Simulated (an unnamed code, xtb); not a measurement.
## CH2BrClGe: which of two structures lies lower

We compare a, a singlet given by its coordinates, with b, `[CH2]=[Ge]([Cl])[Br]`, a singlet. Both are isolated molecules in the gas phase, relaxed with PBE0-D3(BJ)/pcseg-1.

a (Å):

```yaml
atoms:
  - { symbol: C, position_ang: [-0.0609, -0.9836, -0.0549] }
  - { symbol: Br, position_ang: [0.6771, 0.2433, 1.3271] }
  - { symbol: Cl, position_ang: [-0.4244, 1.3670, -2.1188] }
  - { symbol: Ge, position_ang: [-1.4895, 0.4111, -0.4116] }
  - { symbol: H, position_ang: [-0.3428, -1.8994, 0.4705] }
  - { symbol: H, position_ang: [0.7272, -1.1428, -0.7942] }
```

Close contacts (Å): C1–Br2 1.99, C1–Ge4 2.03, Br2–Ge4 2.78, Cl3–Ge4 2.23, C1–H5 1.09, C1–H6 1.09.

b (Å):

```xyz
6

C    -1.5898   -1.6295   -0.0068
Br    1.5205    0.1985    0.2318
Cl    0.9400   -2.3383   -2.2503
Ge    0.0383   -1.3221   -0.6036
H    -1.9628   -1.0601    0.8395
H    -2.2016   -2.3843   -0.4929
```

Q: Estimate which is lower in electronic energy at CCSD(T)/def2-SVP + ΔMP2/def2-TZVPP, and by roughly how much.

A: Not settled: CCSD(T)/def2-SVP + ΔMP2/def2-TZVPP gives E(b) − E(a) = +5.01 kJ/mol, but this leans on the basis-set step: CCSD(T) alone gives −5.61 kJ/mol.

The same difference at several levels:

```json
{"level": "GFN2-xTB", "geometry": "GFN2-xTB", "E(b) − E(a) (kJ/mol)": "+69.05", "departure from the last row (kJ/mol)": "+64.04", "job, with rough time for the two": "optimisation"}
{"level": "HF/STO-3G", "geometry": "GFN2-xTB", "E(b) − E(a) (kJ/mol)": "+75.40", "departure from the last row (kJ/mol)": "+70.39", "job, with rough time for the two": "single point, 3.4 s"}
{"level": "r2SCAN-D4/def2-SVP", "geometry": "GFN2-xTB", "E(b) − E(a) (kJ/mol)": "+20.87", "departure from the last row (kJ/mol)": "+15.86", "job, with rough time for the two": "single point, 13 s"}
{"level": "PBE0-D3(BJ)/pcseg-1", "geometry": "PBE0-D3(BJ)/pcseg-1", "E(b) − E(a) (kJ/mol)": "+19.97", "departure from the last row (kJ/mol)": "+14.96", "job, with rough time for the two": "optimisation, 3 min"}
{"level": "HF/def2-SVP", "geometry": "PBE0-D3(BJ)/pcseg-1", "E(b) − E(a) (kJ/mol)": "+15.52", "departure from the last row (kJ/mol)": "+10.52", "job, with rough time for the two": "part of the CCSD(T) run"}
{"level": "MP2/def2-SVP", "geometry": "PBE0-D3(BJ)/pcseg-1", "E(b) − E(a) (kJ/mol)": "−16.22", "departure from the last row (kJ/mol)": "−21.23", "job, with rough time for the two": "part of the CCSD(T) run"}
{"level": "CCSD(T)/def2-SVP", "geometry": "PBE0-D3(BJ)/pcseg-1", "E(b) − E(a) (kJ/mol)": "−5.61", "departure from the last row (kJ/mol)": "−10.61", "job, with rough time for the two": "single point"}
{"level": "CCSD(T)/def2-SVP + ΔMP2/def2-TZVPP", "geometry": "PBE0-D3(BJ)/pcseg-1", "E(b) − E(a) (kJ/mol)": "+5.01", "departure from the last row (kJ/mol)": "", "job, with rough time for the two": "single point, 2.1 min"}
```

MP2/def2-SVP, CCSD(T)/def2-SVP put the two in the other order. The largest departure from CCSD(T)/def2-SVP + ΔMP2/def2-TZVPP is that of HF/STO-3G, 70.39 kJ/mol. The last row adds to CCSD(T) the change of the MP2 difference between the two basis sets, here +10.61 kJ/mol.

With harmonic frequencies from PBE0-D3(BJ)/pcseg-1 (ideal gas, rigid rotor, one conformer each, 298.15 K, 1 atm): the zero-point term adds −4.14 kJ/mol; ΔH is +1.94 and ΔG −0.18 kJ/mol.

The correlated steps freeze 24 core orbitals; the filled d shell of Br and Ge is correlated, in a basis made for valence electrons. Mirror images aren't counted in ΔG. Run with the unnamed code, xtb 6.7.1; the last row on 1 thread of Intel(R) Xeon(R) Processor @ 2.50GHz (Skylake/Cascade Lake) on a shared host.

Wall times with 6 atoms in the input: unnamed code (12 runs), 1.7 s to 4.8 min each. They ran on one thread of Intel Xeon at 2.5 GHz (Skylake/Cascade Lake). The times give a sense of scale. The machines were shared, and the unnamed code was a development build.
